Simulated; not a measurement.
`F[SiH2][AlH2]` + `C#C[SiH]([SiH3])Cl` → `[AlH2][SiH]([SiH3])Cl` + `C#C[SiH2]F`  (redistribution)

Calculated with an electronic-structure code (gas phase, PBE0-D4/def2-TZVP geometries, no zero-point term in ΔE). CCSD(T)/CBS is the MP2 limit (def2-TZVPP, def2-QZVPP) plus CCSD(T) − MP2 in def2-TZVPP, frozen cores. This one scheme is used for every species. DFT in def2-TZVPP.

| level | ΔE (kcal/mol) |
| --- | --- |
| PBE | -4.6 |
| r2SCAN | -5.1 |
| CCSD(T)/def2-TZVPP | -5.1 |
| MP2/def2-QZVPP | -5.1 |

Problem. What does CCSD(T)/CBS give? (Estimate.)

Solution. The calculation gave: -5.1 kcal/mol. The listed levels differ from it by 0.5, 0.0, 0.0, 0.0 kcal/mol.

Largest T1 diagnostic among the species: 0.012.

CCSD(T)/CBS has its own doubt, a few kJ/mol and more with outer-core shells, so smaller differences from it don't rank the levels.

Wall-clock times of runs on species here: PBE0-D4/def2-TZVP vibrational analysis (3 runs), 54 s to 4.4 min each. They ran on 2 threads of Arm Neoverse V1 (where recorded). Some shared hosts; development build.
